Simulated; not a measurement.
Excited configurations of the mendelevium ion Md76+: one electron is placed in a higher orbital outside [Ar] 3d6. The ground configuration is [Ar] 3d7. Calculated with a radial shooting solver on a logarithmic mesh with Libxc functionals: scalar-relativistic Kohn-Sham, BLYP, spin-polarised, spherical densities, finite nucleus; open shells are filled with parallel spins first (spin-orbit coupling, left out, can overturn this in heavy ions); Fermi nuclear charge, rms radius 5.89 fm (estimated from 0.836 A^(1/3) + 0.57 fm). Excitation = E - E(ground); binding = E(ion) - E, where the ion is the core of charge +77; n* = 77/sqrt(2 binding) in atomic units. These energies are relativistic, and a one-electron ion of charge +77 with no core already has n* below n in this formula (scalar-relativistic equation, point nucleus: 4s 3.858, 4p 3.924, 5s 4.852, 5f 4.978, 6p 5.914, 6f 5.974, 7s 6.845, 7p 6.911). The quantum defect is therefore taken as that value minus n*, so that it holds no relativistic shift of the bare ion.

outer orbital	excitation (eV)	binding (eV)	n*	quantum defect	eigenvalue (eV)	<r> (bohr)
4s	3582.7	6554.6	3.508	0.350	-6513.8	0.2405
4p	4193.9	5943.3	3.684	0.240	-5905.0	0.2526
5s	6156.0	3981.3	4.501	0.350	-3959.2	0.3957
5f	6798.4	3338.9	4.915	0.063	-3314.8	0.3923
6p	7630.4	2506.9	5.673	0.241	-2493.0	0.6148
6f	7823.7	2313.6	5.905	0.070	-2297.9	0.6015
7s	8220.6	1916.6	6.488	0.357	-1906.0	0.8212
7p	8321.9	1815.4	6.666	0.245	-1805.2	0.8542

The Delta-SCF ionisation energy is 10137.3 eV (NIST Atomic Spectra Database: 10020 eV, theoretical). Self-interaction in the functional shifts the binding energies and quantum defects, so they are the method's values and not measured ones. Open shells are spherical and high-spin; term and fine-structure splittings are not resolved. Spin-orbit splitting is averaged out at the scalar-relativistic level.

Cost: 10 timed runs behind this needed 0.13 to 1.7 s of wall time each (median 0.15 s), on one thread (processor not recorded).
